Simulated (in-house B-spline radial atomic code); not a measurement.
Spin-orbit splittings of orbital energies (j = l + 1/2 less j = l - 1/2) and ratios of mean radii (lower j over upper j) along the 31-electron series, configuration [Ar] 3d10 4s2 4p1. Computed with a B-spline radial code for spherical atoms: Dirac-Hartree-Fock, average of the configuration, finite nuclei.

For ions that NIST doesn't list, the configuration is carried over from the isoelectronic series.

```tsv
ion	Z	splitting of 4p (eV)	radius ratio of 4p	splitting of 2p (eV)	radius ratio of 2p	splitting of 3d (eV)	radius ratio of 3d
Ds79+	110	876.63	0.8754	9838.8	0.71583	440.67	0.94622
Rg80+	111	?	?	?	?	?	?
Cn81+	112	976.19	0.86862	10900.6	0.70164	479.12	0.94409
Fl83+	114	1086.7	0.86145	12079.3	0.68676	520.1	0.94192
Mc84+	115	1146.51	0.8577	12717.7	0.67904	541.58	0.94082
Lv85+	116	?	?	?	?	?	?
Ts86+	117	1276.11	0.84986	14102.7	0.66302	586.58	0.93857
Og87+	118	1346.35	0.84576	14854.7	0.6547	610.13	0.93743
```

Question: Fill in the row of Rg80+.

Answer: splitting of 4p (eV): 925.13; radius ratio of 4p: 0.87206; splitting of 2p (eV): 10356; radius ratio of 2p: 0.70882; splitting of 3d (eV): 459.58; radius ratio of 3d: 0.94516.

Question: Fill in the row of Lv85+.

Answer: splitting of 4p (eV): 1209.56; radius ratio of 4p: 0.85384; splitting of 2p (eV): 13391.2; radius ratio of 2p: 0.67113; splitting of 3d (eV): 563.74; radius ratio of 3d: 0.9397.

Question: With what power of Z does the column «splitting of 4p (eV)» change over this range?

Answer: A fit of the logarithm of its size against log Z from Z = 110 to 118 has slope 6.11. An unscreened hydrogenic electron would give 4 at low Z; screening makes the apparent power larger near the neutral end, and relativity raises it again at high Z.

Run times: 8 timed runs behind this took 0.27 to 1.2 s of wall time each (median 0.58 s), on one thread (processor not recorded).
